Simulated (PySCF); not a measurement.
PySCF job for 2-methyl-1,3,2-diazaborolidine (C3H9BN2), SMILES CB1NCCN1, ωB97X/def2-TZVP. Geometry: B3LYP-D3(BJ)/def2-SVP. Other conformers were not sampled.

```python
import numpy as np
from pyscf import gto, scf, dft, lo
from pyscf.data import radii
from pyscf.prop.polarizability import rks as pol

mol = gto.M(
    atom='''
    C     2.32393462   -0.15794525   -0.31282894
    B     0.76178154   -0.04780583   -0.11816874
    N    -0.17726935   -1.12122031   -0.17201490
    C    -1.48871259   -0.67202325    0.28028319
    C    -1.41102851    0.86535465    0.12958593
    N     0.02126709    1.13594481    0.17453925
    H     2.59616163   -0.96885907   -1.00798890
    H     2.77050415    0.77594859   -0.69129965
    H     2.81568853   -0.38126980    0.65075811
    H     0.03785811   -2.10814614   -0.13191012
    H    -1.67311260   -0.94343343    1.33983360
    H    -2.31819676   -1.09530007   -0.31204078
    H    -1.85731583    1.17890462   -0.83611766
    H    -1.97329214    1.37848778    0.92872397
    H     0.33965181    2.08730806    0.05097347
    ''',
    basis='def2-TZVP',
    charge=0,
    spin=0,
    max_memory=1600,
    verbose=4,
)
mf = dft.RKS(mol, xc='wb97x').density_fit(auxbasis='def2-universal-jkfit')
mf.grids.level = 3
mf.conv_tol = 1e-10
mf.max_cycle = 100
mf.kernel()
mf.analyze()

# [left out here: the lines that compute and print the populations, bond orders, multipoles, ESP charges and polarizability]
```

Program output:

```
PySCF version 2.14.0

[INPUT] verbose = 4
[INPUT] num. atoms = 15
[INPUT] num. electrons = 46
[INPUT] charge = 0
[INPUT] spin (= nelec alpha-beta = 2S) = 0
[INPUT] symmetry False subgroup None
[INPUT] Mole.unit = angstrom
[INPUT] Symbol           X                Y                Z      unit          X                Y                Z       unit  Magmom
[INPUT]  1 C      2.323934620000  -0.157945250000  -0.312828940000 AA    4.391599963195  -0.298473265176  -0.591161020438 Bohr   0.0
[INPUT]  2 B      0.761781540000  -0.047805830000  -0.118168740000 AA    1.439558477349  -0.090339925858  -0.223306555085 Bohr   0.0
[INPUT]  3 N     -0.177269350000  -1.121220310000  -0.172014900000 AA   -0.334990521780  -2.118799311200  -0.325061050344 Bohr   0.0
[INPUT]  4 C     -1.488712590000  -0.672023250000   0.280283190000 AA   -2.813259073292  -1.269939891840   0.529658466419 Bohr   0.0
[INPUT]  5 C     -1.411028510000   0.865354650000   0.129585930000 AA   -2.666457437853   1.635283289119   0.244881917297 Bohr   0.0
[INPUT]  6 N      0.021267090000   1.135944810000   0.174539250000 AA    0.040188975566   2.146624583521   0.329831380487 Bohr   0.0
[INPUT]  7 H      2.596161630000  -0.968859070000  -1.007988900000 AA    4.906034455804  -1.830878295601  -1.904822957602 Bohr   0.0
[INPUT]  8 H      2.770504150000   0.775948590000  -0.691299650000 AA    5.235494070471   1.466330321842  -1.306367008508 Bohr   0.0
[INPUT]  9 H      2.815688530000  -0.381269800000   0.650758110000 AA    5.320880173779  -0.720495501568   1.229754601240 Bohr   0.0
[INPUT] 10 H      0.037858110000  -2.108146140000  -0.131910120000 AA    0.071541459494  -3.983818835159  -0.249273999859 Bohr   0.0
[INPUT] 11 H     -1.673112600000  -0.943433430000   1.339833600000 AA   -3.161724589559  -1.782830799459   2.531918556490 Bohr   0.0
[INPUT] 12 H     -2.318196760000  -1.095300070000  -0.312040780000 AA   -4.380756979254  -2.069817156517  -0.589671613896 Bohr   0.0
[INPUT] 13 H     -1.857315830000   1.178904620000  -0.836117660000 AA   -3.509818245519   2.227806858784  -1.580033385312 Bohr   0.0
[INPUT] 14 H     -1.973292140000   1.378487780000   0.928723970000 AA   -3.728981708357   2.604964370260   1.755033948619 Bohr   0.0
[INPUT] 15 H      0.339651810000   2.087308060000   0.050973470000 AA    0.641848898613   3.944440570997   0.096325897919 Bohr   0.0

nuclear repulsion = 232.3477292743
number of shells = 102
number of NR pGTOs = 348
number of NR cGTOs = 240
basis = def2-TZVP
ecp = {}


[settings echo left out]
init E= -255.102825684029
  HOMO = -0.252844034715984  LUMO = 0.0468542619723634  gap/eV = 8.15521
cycle= 1 E= -254.153608857538  delta_E= 0.949  |g|= 0.43  |ddm|= 2.73
  HOMO = -0.25243764677133  LUMO = 0.11360707152056  gap/eV = 9.96058
cycle= 2 E= -254.177110182592  delta_E= -0.0235  |g|= 0.348  |ddm|= 0.654
  HOMO = -0.314645430445344  LUMO = 0.103665222056287  gap/eV = 11.38281
cycle= 3 E= -254.200580390084  delta_E= -0.0235  |g|= 0.0444  |ddm|= 0.264
  HOMO = -0.308970174942617  LUMO = 0.104962692691842  gap/eV = 11.26369
cycle= 4 E= -254.201096675244  delta_E= -0.000516  |g|= 0.0169  |ddm|= 0.0585
  HOMO = -0.309685271423717  LUMO = 0.105462711200238  gap/eV = 11.29675
cycle= 5 E= -254.201166851617  delta_E= -7.02e-05  |g|= 0.00362  |ddm|= 0.0153
  HOMO = -0.309504193095719  LUMO = 0.105393085877459  gap/eV = 11.28993
cycle= 6 E= -254.201171168106  delta_E= -4.32e-06  |g|= 0.000683  |ddm|= 0.00702
  HOMO = -0.309543375313405  LUMO = 0.105391063685344  gap/eV = 11.29094
cycle= 7 E= -254.201171391477  delta_E= -2.23e-07  |g|= 0.000268  |ddm|= 0.00227
  HOMO = -0.309517354971863  LUMO = 0.105398254612838  gap/eV = 11.29043
cycle= 8 E= -254.201171423809  delta_E= -3.23e-08  |g|= 8.96e-05  |ddm|= 0.00105
  HOMO = -0.309528232484434  LUMO = 0.105394029359783  gap/eV = 11.29061
cycle= 9 E= -254.20117142864  delta_E= -4.83e-09  |g|= 1.77e-05  |ddm|= 0.000472
  HOMO = -0.309528735042734  LUMO = 0.105393396764162  gap/eV = 11.29061
cycle= 10 E= -254.201171428987  delta_E= -3.47e-10  |g|= 7.11e-06  |ddm|= 0.000148
  HOMO = -0.30952876387534  LUMO = 0.105393348096189  gap/eV = 11.29061
cycle= 11 E= -254.201171429021  delta_E= -3.4e-11  |g|= 2.83e-06  |ddm|= 3.81e-05
  HOMO = -0.309528684968619  LUMO = 0.105393374952323  gap/eV = 11.29060
Extra cycle  E= -254.201171429024  delta_E= -3.75e-12  |g|= 2.35e-06  |ddm|= 9.85e-06
converged SCF energy = -254.201171429024
**** SCF Summaries ****
Total Energy =                        -254.201171429024328
Nuclear Repulsion Energy =             232.347729274300093
One-electron Energy =                 -802.950779183158602
Two-electron Energy =                  316.401878479834181
Two-electron Coulomb Energy =          354.000550018852721
DFT Exchange-Correlation Energy =      -37.598671539018518
HOMO-LUMO gap [eV] =                    11.290604340722316
**** MO energy ****
MO #1   energy= -14.3620012386085  occ= 2
MO #2   energy= -14.3618689007953  occ= 2
MO #3   energy= -10.2797747576804  occ= 2
[...]
pop of  3 C 2py           1.00878
pop of  3 C 2pz           1.09623
pop of  3 C 3px           0.00356
pop of  3 C 3py           0.00261
pop of  3 C 3pz           0.00324
pop of  3 C 4px           0.00037
pop of  3 C 4py           0.00023
pop of  3 C 4pz           0.00019
pop of  3 C 3dxy          0.00074
pop of  3 C 3dyz          0.00069
pop of  3 C 3dz^2         0.00241
pop of  3 C 3dxz          0.00262
pop of  3 C 3dx2-y2       0.00163
pop of  3 C 4dxy          0.00035
pop of  3 C 4dyz          0.00028
pop of  3 C 4dz^2         0.00014
pop of  3 C 4dxz          0.00016
pop of  3 C 4dx2-y2       0.00016
pop of  3 C 4f-3          0.00046
pop of  3 C 4f-2          0.00009
pop of  3 C 4f-1          0.00025
pop of  3 C 4f+0          0.00058
pop of  3 C 4f+1          0.00021
pop of  3 C 4f+2          0.00013
pop of  3 C 4f+3          0.00001
pop of  4 C 1s            1.99991
pop of  4 C 2s            1.00211
pop of  4 C 3s            0.00222
pop of  4 C 4s            0.00049
pop of  4 C 5s            0.00004
pop of  4 C 2px           0.91866
pop of  4 C 2py           1.02555
pop of  4 C 2pz           1.11791
pop of  4 C 3px           0.00386
pop of  4 C 3py           0.00261
pop of  4 C 3pz           0.00294
pop of  4 C 4px           0.00036
pop of  4 C 4py           0.00023
pop of  4 C 4pz           0.00019
pop of  4 C 3dxy          0.00052
pop of  4 C 3dyz          0.00067
pop of  4 C 3dz^2         0.00197
pop of  4 C 3dxz          0.00321
pop of  4 C 3dx2-y2       0.00172
pop of  4 C 4dxy          0.00030
pop of  4 C 4dyz          0.00035
pop of  4 C 4dz^2         0.00016
pop of  4 C 4dxz          0.00011
pop of  4 C 4dx2-y2       0.00017
pop of  4 C 4f-3          0.00031
pop of  4 C 4f-2          0.00011
pop of  4 C 4f-1          0.00040
pop of  4 C 4f+0          0.00012
pop of  4 C 4f+1          0.00063
pop of  4 C 4f+2          0.00003
pop of  4 C 4f+3          0.00013
pop of  5 N 1s            1.99993
pop of  5 N 2s            1.22160
pop of  5 N 3s            0.00193
pop of  5 N 4s            0.00060
pop of  5 N 5s            0.00001
pop of  5 N 2px           1.17475
pop of  5 N 2py           1.26473
pop of  5 N 2pz           1.68582
pop of  5 N 3px           0.00176
pop of  5 N 3py           0.00136
pop of  5 N 3pz           0.01721
pop of  5 N 4px           0.00021
pop of  5 N 4py           0.00057
pop of  5 N 4pz           0.00028
pop of  5 N 3dxy          0.00050
pop of  5 N 3dyz          0.00053
pop of  5 N 3dz^2         0.00217
pop of  5 N 3dxz          0.00037
pop of  5 N 3dx2-y2       0.00116
pop of  5 N 4dxy          0.00013
pop of  5 N 4dyz          0.00006
pop of  5 N 4dz^2         0.00020
pop of  5 N 4dxz          0.00014
pop of  5 N 4dx2-y2       0.00020
pop of  5 N 4f-3          0.00015
pop of  5 N 4f-2          0.00004
pop of  5 N 4f-1          0.00042
pop of  5 N 4f+0          0.00038
pop of  5 N 4f+1          0.00024
pop of  5 N 4f+2          0.00003
pop of  5 N 4f+3          0.00056
pop of  6 H 1s            0.87780
pop of  6 H 2s            0.00354
pop of  6 H 3s            0.00191
pop of  6 H 2px           0.00012
pop of  6 H 2py           0.00038
pop of  6 H 2pz           0.00032
pop of  7 H 1s            0.88074
pop of  7 H 2s            0.00343
pop of  7 H 3s            0.00188
pop of  7 H 2px           0.00020
pop of  7 H 2py           0.00050
pop of  7 H 2pz           0.00011
pop of  8 H 1s            0.86960
pop of  8 H 2s            0.00341
pop of  8 H 3s            0.00194
pop of  8 H 2px           0.00024
pop of  8 H 2py           0.00006
pop of  8 H 2pz           0.00052
pop of  9 H 1s            0.76242
pop of  9 H 2s            0.00515
pop of  9 H 3s            0.00389
pop of  9 H 2px           0.00021
pop of  9 H 2py           0.00066
pop of  9 H 2pz           0.00161
pop of  10 H 1s           0.90653
pop of  10 H 2s           0.00365
pop of  10 H 3s           0.00220
pop of  10 H 2px          0.00013
pop of  10 H 2py          0.00020
pop of  10 H 2pz          0.00085
pop of  11 H 1s           0.89206
pop of  11 H 2s           0.00394
pop of  11 H 3s           0.00219
pop of  11 H 2px          0.00048
pop of  11 H 2py          0.00028
pop of  11 H 2pz          0.00029
pop of  12 H 1s           0.90612
pop of  12 H 2s           0.00365
pop of  12 H 3s           0.00220
pop of  12 H 2px          0.00023
pop of  12 H 2py          0.00020
pop of  12 H 2pz          0.00076
pop of  13 H 1s           0.89216
pop of  13 H 2s           0.00394
pop of  13 H 3s           0.00219
pop of  13 H 2px          0.00025
pop of  13 H 2py          0.00033
pop of  13 H 2pz          0.00047
pop of  14 H 1s           0.76224
pop of  14 H 2s           0.00514
pop of  14 H 3s           0.00389
pop of  14 H 2px          0.00019
pop of  14 H 2py          0.00061
pop of  14 H 2pz          0.00168
 [note: PySCF takes these on meta-Lowdin orbitals]
 ** Mulliken atomic charges  **
charge of    0C =     -0.45911
charge of    1B =      0.21170
charge of    2N =     -0.37893
charge of    3C =     -0.08790
charge of    4C =     -0.08799
charge of    5N =     -0.37804
charge of    6H =      0.11592
charge of    7H =      0.11314
charge of    8H =      0.12422
charge of    9H =      0.22606
charge of   10H =      0.08644
charge of   11H =      0.10075
charge of   12H =      0.08684
charge of   13H =      0.10065
charge of   14H =      0.22625
Dipole moment(X, Y, Z, Debye): -0.72754,  0.03636,  0.13692
Mulliken charges [-0.4386  0.3394 -0.4586 -0.0653 -0.0664 -0.4582  0.1159  0.11    0.1263
  0.2145  0.0868  0.0963  0.0874  0.0967  0.2139] spin [0. 0. 0. 0. 0. 0. 0. 0. 0. 0. 0. 0. 0. 0. 0.]
lowdin charges [-0.265  -0.7885  0.1423 -0.2518 -0.2514  0.1428  0.14    0.138   0.1458
  0.1817  0.1208  0.1215  0.1208  0.1215  0.1815] spin [0. 0. 0. 0. 0. 0. 0. 0. 0. 0. 0. 0. 0. 0. 0.]
meta_lowdin charges [-0.4591  0.2117 -0.3789 -0.0879 -0.088  -0.378   0.1159  0.1131  0.1242
  0.2261  0.0864  0.1008  0.0868  0.1007  0.2262] spin [0. 0. 0. 0. 0. 0. 0. 0. 0. 0. 0. 0. 0. 0. 0.]
IAO charges [-0.5742  0.3176 -0.4626 -0.1316 -0.1317 -0.4617  0.1448  0.1419  0.1528
  0.2596  0.1129  0.1296  0.1134  0.1295  0.2598] spin [0. 0. 0. 0. 0. 0. 0. 0. 0. 0. 0. 0. 0. 0. 0.]
bond order C1-B2: Mayer 1.000, Wiberg (Lowdin) 1.280
bond order C1-N3: Mayer -0.016, Wiberg (Lowdin) 0.104
bond order B2-N3: Mayer 1.232, Wiberg (Lowdin) 1.579
bond order B2-C4: Mayer 0.001, Wiberg (Lowdin) 0.262
bond order N3-C4: Mayer 0.968, Wiberg (Lowdin) 1.254
bond order B2-C5: Mayer 0.000, Wiberg (Lowdin) 0.262
bond order N3-C5: Mayer -0.010, Wiberg (Lowdin) 0.124
bond order C4-C5: Mayer 1.009, Wiberg (Lowdin) 1.178
bond order C1-N6: Mayer -0.012, Wiberg (Lowdin) 0.104
bond order B2-N6: Mayer 1.232, Wiberg (Lowdin) 1.582
bond order N3-N6: Mayer 0.024, Wiberg (Lowdin) 0.141
bond order C4-N6: Mayer -0.010, Wiberg (Lowdin) 0.124
bond order C5-N6: Mayer 0.968, Wiberg (Lowdin) 1.253
bond order C1-H7: Mayer 0.968, Wiberg (Lowdin) 0.870
bond order B2-H7: Mayer 0.004, Wiberg (Lowdin) 0.119
bond order C1-H8: Mayer 0.973, Wiberg (Lowdin) 0.872
bond order B2-H8: Mayer 0.002, Wiberg (Lowdin) 0.118
bond order C1-H9: Mayer 0.955, Wiberg (Lowdin) 0.862
bond order B2-H9: Mayer 0.014, Wiberg (Lowdin) 0.125
bond order B2-H10: Mayer 0.009, Wiberg (Lowdin) 0.113
bond order N3-H10: Mayer 0.931, Wiberg (Lowdin) 0.870
bond order C4-H11: Mayer 0.974, Wiberg (Lowdin) 0.874
bond order C4-H12: Mayer 0.977, Wiberg (Lowdin) 0.882
bond order C5-H13: Mayer 0.975, Wiberg (Lowdin) 0.874
bond order C5-H14: Mayer 0.977, Wiberg (Lowdin) 0.882
bond order B2-H15: Mayer 0.009, Wiberg (Lowdin) 0.113
bond order N6-H15: Mayer 0.932, Wiberg (Lowdin) 0.870
dipole / D [-0.7275  0.0364  0.1369] traceless quadrupole (Buckingham) / D A [[-1.238   0.207  -0.4931]
 [ 0.207   5.6892 -1.4043]
 [-0.4931 -1.4043 -4.4512]]
ESP charges [-0.8871  0.6589 -0.6295 -0.0194 -0.0196 -0.6319  0.1997  0.2011  0.2026
  0.3275  0.0715  0.0637  0.0704  0.0658  0.3263]
Isotropic polarizability 62.1693154841
Polarizability anisotropy 17.3759057731
 [note: both in bohr^3. PySCF takes this anisotropy from the diagonal elements only, so it depends on the orientation; with the off-diagonal elements (xy -0.67, xz -2.73, yz 0.40) the rotation-invariant anisotropy is somewhat larger]
```

The run converged.
